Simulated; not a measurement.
Calculated with an electronic-structure code (gas phase, PBE0-D4/def2-TZVP geometries, no zero-point term in ΔE). CCSD(T)/CBS adds triple-zeta CCSD(T) − MP2 to the extrapolated MP2 energy (def2 sets, frozen cores). DFT in def2-TZVPP. One conformer a species, not always the lowest.

`[CH3][AlH][SiH2]S` + `NC[SiH3]` → `[CH3][AlH][NH]C[SiH3]` + `[SiH3]S`  (cleavage of the Al–Si bond)

```tsv
level	ΔE (kJ/mol)
PBE-D4	-81.3
ωB97M-V	-99.9
B2PLYP	-100.6
SCS-MP2/def2-TZVPP	-105.4
```

Task: What does CCSD(T)/CBS give? (An estimate is asked.)

Result: Computed: -95.3 kJ/mol. The listed levels differ from it by 14.0, -4.6, -5.3, -10.1 kJ/mol.

Largest T1 diagnostic among the species: 0.012.

CCSD(T)/CBS has its own doubt, a few kJ/mol and more with outer-core shells, so smaller differences from it don't rank the levels.

Wall times of runs on species here: PBE0-D4/def2-TZVP vibrational analysis (3 runs), 28 s to 2.4 min each. They ran on 2 to 4 threads of Arm Neoverse V2 or Intel Xeon 6975P-C (where recorded). Some shared hosts; development build.
